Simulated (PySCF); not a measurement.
## Mt⁷⁴⁺: ionisation energy

Mt⁷⁴⁺ [Ar] 3d10 4s2 4p5 [4p1/2^2 4p3/2^3, M_J = 3/2] → Mt⁷⁵⁺ [Ar] 3d10 4s2 4p4 [4p1/2^2 4p3/2^2, M_J = 2], as a difference of total energies. All numbers are calculated (PySCF 2.14, the two-component X2C-1e Hamiltonian, in an uncontracted even-tempered set (15 s from 16 bohr⁻², ratio 2.8; 14 p from 21 bohr⁻², ratio 2.8; 9 d from 37 bohr⁻², ratio 2.8; 4 f from 88 bohr⁻², ratio 3)). Correlated levels: [Ne] frozen; the 70 highest virtual spinors dropped. "Screened" scales the spin-orbit matrix elements by Boettger's factors to mimic the two-electron term; Breit and QED terms are absent.

```tsv
method	ionisation energy (eV)
GHF (screened spin-orbit)	5923.3
GMP2 (screened spin-orbit)	5924.7
```

Breit and QED terms and the two-electron picture change are absent.

The labels give the starting determinants; with spin-orbit coupling the two ends relaxed to ⟨J²⟩ = 3.75, ⟨L²⟩ = 2.42, ⟨S²⟩ = 1.17 and ⟨J²⟩ = 6.00, ⟨L²⟩ = 3.67, ⟨S²⟩ = 1.70.

For comparison: 5930 ± 90 eV (theoretical estimate listed by NIST; NIST Atomic Spectra Database, ionization energies).
